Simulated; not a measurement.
C₃H₈Be⁺, that is BeMeEt with one electron fewer. The state is a doublet with charge 1. Geometry PBE-D4/def2-SVP; atoms count from 1.

```xyz
12

Be   -0.217   -0.554    0.569
C     0.117   -1.245    2.065
H     0.060   -0.463    2.853
H     1.136   -1.689    2.046
H    -0.637   -2.039    2.265
C    -0.553    0.212   -1.044
C     0.381    1.276   -1.465
H    -1.586    0.515   -0.744
H    -0.499   -0.768   -1.579
H     0.026    1.636   -2.480
H     0.354    2.188   -0.834
H     1.418    0.931   -1.652
```

Estimate the Mulliken populations from the PBE0/def2-TZVP orbitals of the program.


```json
{"atom": "Be1", "charge (e)": "0.33", "spin (α − β)": "0.21"}
{"atom": "C2", "charge (e)": "-0.34", "spin (α − β)": "0.10"}
{"atom": "H3", "charge (e)": "0.18", "spin (α − β)": "0.00"}
{"atom": "H4", "charge (e)": "0.18", "spin (α − β)": "0.00"}
{"atom": "H5", "charge (e)": "0.18", "spin (α − β)": "0.00"}
{"atom": "C6", "charge (e)": "-0.19", "spin (α − β)": "0.52"}
{"atom": "C7", "charge (e)": "-0.40", "spin (α − β)": "0.01"}
{"atom": "H8", "charge (e)": "0.22", "spin (α − β)": "0.01"}
{"atom": "H9", "charge (e)": "0.22", "spin (α − β)": "0.01"}
{"atom": "H10", "charge (e)": "0.24", "spin (α − β)": "0.11"}
{"atom": "H11", "charge (e)": "0.20", "spin (α − β)": "0.02"}
{"atom": "H12", "charge (e)": "0.20", "spin (α − β)": "0.02"}
```
Mulliken values depend strongly on the basis.

Where does the spin sit?

Summed by element: Be 0.21, C 0.63, H 0.16, of 1 unpaired in all. Largest on single atoms: C6 0.52, Be1 0.21, H10 0.11.

And the Mayer bond orders between heavy atoms (over 0.3)?

Be1–C2 1.13 (1.68 Å); Be1–C6 0.69 (1.82 Å); C6–C7 1.16 (1.48 Å).
